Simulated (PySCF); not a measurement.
## What the low excited states add to the polarisability

Compound: C4H4O4S.
SMILES: `O=S(=O)(O)c1ccco1`

Computed, not measured: TDDFT CAM-B3LYP/def2-SVPD, vertical, gas phase, core orbitals frozen in the response in PySCF. The structure is a single PBE0-D3(BJ)/def2-SVP conformer in the gas phase; no vibrational or solvent corrections. Torsions of this conformer, `[O:1]=[S:2](=[O:3])([OH:4])[c:5]1[cH:6][cH:7][cH:8][o:9]1`: O1–S2–C5–C6 -134°, H–O4–S2–O1 -15°.

Computed singlets:

```
state  E (eV)       f
   S1    5.88   0.297
   S2    6.83   0.019
   S3    7.01  0.0034
   S4    7.52  0.0033
   S5    7.65  0.0072
   S6    7.68   0.016
   S7    7.86   0.110
   S8    7.96  0.0037
   S9    8.03   0.078
  S10    8.15  0.0016
```

Task: Build the mean polarisability up from these states and compare it with the full response value.

Result: Each state adds f / ΔE² (ΔE in hartree, 27.2114 eV).

```json
{"state": "S1", "f/ΔE² (au)": "6.36", "running sum (au)": "6.36", "running share of α (%)": "8.2"}
{"state": "S2", "f/ΔE² (au)": "0.30", "running sum (au)": "6.66", "running share of α (%)": "8.6"}
{"state": "S3", "f/ΔE² (au)": "0.05", "running sum (au)": "6.71", "running share of α (%)": "8.6"}
{"state": "S4", "f/ΔE² (au)": "0.04", "running sum (au)": "6.75", "running share of α (%)": "8.7"}
{"state": "S5", "f/ΔE² (au)": "0.09", "running sum (au)": "6.85", "running share of α (%)": "8.8"}
{"state": "S6", "f/ΔE² (au)": "0.20", "running sum (au)": "7.05", "running share of α (%)": "9.1"}
{"state": "S7", "f/ΔE² (au)": "1.32", "running sum (au)": "8.37", "running share of α (%)": "10.8"}
{"state": "S8", "f/ΔE² (au)": "0.04", "running sum (au)": "8.41", "running share of α (%)": "10.8"}
{"state": "S9", "f/ΔE² (au)": "0.89", "running sum (au)": "9.30", "running share of α (%)": "12.0"}
{"state": "S10", "f/ΔE² (au)": "0.02", "running sum (au)": "9.32", "running share of α (%)": "12.0"}
```

The full response gives 77.75 au (11.52 Å³), so 68.4 au comes from the higher roots of the same equations.

Task: By how much does the contribution of these states grow at 532 nm?

Result: With ω = 0.0856 hartree each state's term in the mean polarisability goes from f / ΔE² to f / (ΔE² − ω²); the sum over all 10 states goes from 9.32 to 10.80 au, a rise of 1.48 au.

The largest single term belongs to S1, which also has the largest f.

A one-level model with all 50 active electrons at a single energy would need ΔE = √(N/α) = 21.8 eV to give this α, against S1 at 5.88 eV.

The TDDFT CAM-B3LYP/def2-SVPD run behind this (13 atoms in its input) took 2.8 min of wall time on one thread (processor not recorded).
